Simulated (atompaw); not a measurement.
## PBE PAW (atompaw) dataset for einsteinium, scalar-relativistic all-electron reference.

```json
{
  "Element": "Es",
  "Generator": "atompaw 4.2.0.5",
  "Type": "PAW",
  "Functional": "PBE",
  "Relativity": "scalar-relativistic",
  "Frozen core": "[Xe] 4f14 5d10",
  "Valence charge": "21",
  "Reference configuration": "5f11 6s2 6p6 6d0 7s0 7p0 (charge +2)",
  "Partial waves": "6s (bound): rc 1.45 bohr; 7s (bound, empty): rc 2.30 bohr; 6p (bound): rc 1.75 bohr; 7p (bound, empty): rc 3.00 bohr; 6d (bound, empty): rc 3.00 bohr; 6d channel at 3.9 Ry: rc 3.00 bohr; 5f (bound): rc 1.05 bohr; 5f channel at 2.45 Ry: rc 1.05 bohr",
  "Local potential": "bessel scheme, radius 2.40 bohr",
  "Core correction": "smooth core density matched at 2.00 bohr",
  "Augmentation charge": "besselshape compensation charge, radius 2.50 bohr; PAW radius 3.00 bohr; waves and projectors: modrrkj vanderbiltortho"
}
```

What the tests gave:

| Item | Value |
| --- | --- |
| Cutoffs needed | 160 Ry and 260 Ry (the cutoffs (Ry, on a coarse ladder) from which the occupation-weighted sum of valence levels, in a spherical-Bessel basis at the reference potential, stays within 10 and 1 mRy of its value at 400 Ry) |
| Ghost test | no extra level below or beside the all-electron valence levels (s, p, d, f tested) (spherical-Bessel basis up to 400 Ry, 20 bohr box) |
| Lowest eigenvalue of the overlap operator | 0.14 (f channel) |
| Overlap eigenvalues printed by atompaw (projector basis) | 0.0985, 0.194, 0.506, 0.738, 2.75, 2.88, 13.8, 154 |
| Share of each valence orbital outside the PAW sphere | 6s 0 %, 7s 56 %, 6p 2 %, 7p 85 %, 6d 32 %, 5f 1 % |

Generation and tests took about 16 s on one core of a shared server CPU.
